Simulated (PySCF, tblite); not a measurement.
Isomers of C3H10N2O2Si2, one GFN2-xTB conformer each. Single-point energies are computed at PBE0/pcSseg-1 (PySCF, gas phase, no added dispersion term), electronic only.

```json
{"SMILES": "N[Si@@H]1CO[C@@H](C=O)[SiH2]N1", "GFN2-xTB relative energy (kJ/mol)": "127.8"}
{"SMILES": "CO[C@@H](C#N)[Si@H](N)O[SiH3]", "GFN2-xTB relative energy (kJ/mol)": "0.0"}
{"SMILES": "C=N[SiH2][Si@H](OC)C(N)=O", "GFN2-xTB relative energy (kJ/mol)": "171.5"}
```

Conformers: `[NH2:1][Si@@H:2]1[CH2:3][O:4][C@@H:5]([CH:6]=[O:7])[SiH2:8][NH:9]1` with H–N1–Si2–C3 42° and -175°, O4–C5–C6–O7 -167°, N1–Si2–C3–O4 -157°, Si2–C3–O4–C5 72°, C3–O4–C5–C6 165°, O4–C5–Si8–N9 46°; `[CH3:1][O:2][C@@H:3]([C:4]#[N:5])[Si@H:6]([NH2:7])[O:8][SiH3:9]` with C1–O2–C3–C4 66°, O2–C3–Si6–N7 -57°, C3–Si6–N7–H 41° and -177°, C3–Si6–O8–Si9 80°; `[CH2:1]=[N:2][SiH2:3][Si@H:4]([O:5][CH3:6])[C:7]([NH2:8])=[O:9]` with C1–N2–Si3–Si4 -113°, N2–Si3–Si4–O5 -49°, Si3–Si4–O5–C6 55°, Si3–Si4–C7–N8 117°, Si4–C7–N8–H 4° and 179°.

Q: What does PBE0/pcSseg-1 give for the same structures?

A: 
```
                        SMILES  PBE0/pcSseg-1 E (Eh)  PBE0/pcSseg-1 (kJ/mol)  GFN2-xTB (kJ/mol)  point group
 CO[C@@H](C#N)[Si@H](N)O[SiH3]            -958.60568                     0.0                0.0           C1
N[Si@@H]1CO[C@@H](C=O)[SiH2]N1            -958.59442                    29.6              127.8           C1
     C=N[SiH2][Si@H](OC)C(N)=O            -958.56669                   102.4              171.5           C1
```

Both levels put the same isomer lowest; measured from each level's own lowest isomer, the values differ by up to 98.2 kJ/mol (N[Si@@H]1CO[C@@H](C=O)[SiH2]N1: 127.8 against 29.6). As drawn, the lowest has a C≡N group, which the highest lacks; the highest has a C=O bond, a C=N bond and a C(=O)–N unit, which the lowest lacks.

Q: Which frontier levels, dipoles and rotational constants go with these structures?

A: 
```json
{"SMILES": "CO[C@@H](C#N)[Si@H](N)O[SiH3]", "HOMO (eV, PBE0/pcSseg-1)": "-7.77", "LUMO (eV)": "-0.07", "dipole (D)": "2.93", "A, B, C (MHz)": "1913, 705.6, 598.0"}
{"SMILES": "N[Si@@H]1CO[C@@H](C=O)[SiH2]N1", "HOMO (eV, PBE0/pcSseg-1)": "-6.76", "LUMO (eV)": "-0.65", "dipole (D)": "4.30", "A, B, C (MHz)": "2446, 726.8, 611.9"}
{"SMILES": "C=N[SiH2][Si@H](OC)C(N)=O", "HOMO (eV, PBE0/pcSseg-1)": "-6.76", "LUMO (eV)": "-1.13", "dipole (D)": "3.83", "A, B, C (MHz)": "1805, 724.9, 558.0"}
```

Q: What happens when harmonic zero-point energies from GFN2-xTB frequencies are added?

A: 
| SMILES | ZPE (kJ/mol) | electronic (kJ/mol) | with ZPE (kJ/mol) |
| --- | --- | --- | --- |
| CO[C@@H](C#N)[Si@H](N)O[SiH3] | 338.5 | 0.0 | 0.0 |
| N[Si@@H]1CO[C@@H](C=O)[SiH2]N1 | 348.2 | 29.6 | 39.3 |
| C=N[SiH2][Si@H](OC)C(N)=O | 342.8 | 102.4 | 106.7 |

The zero-point energies span 9.7 kJ/mol. The order is unchanged.

Wall times with 19 atoms in the input: PBE0/pcSseg-1 NMR shielding in PySCF (3 runs), 68 s to 1.9 min each. They ran on one thread of Arm Neoverse N1 or Arm Neoverse V1. The times give a sense of scale. The hosts were shared with other jobs, which can slow a run.
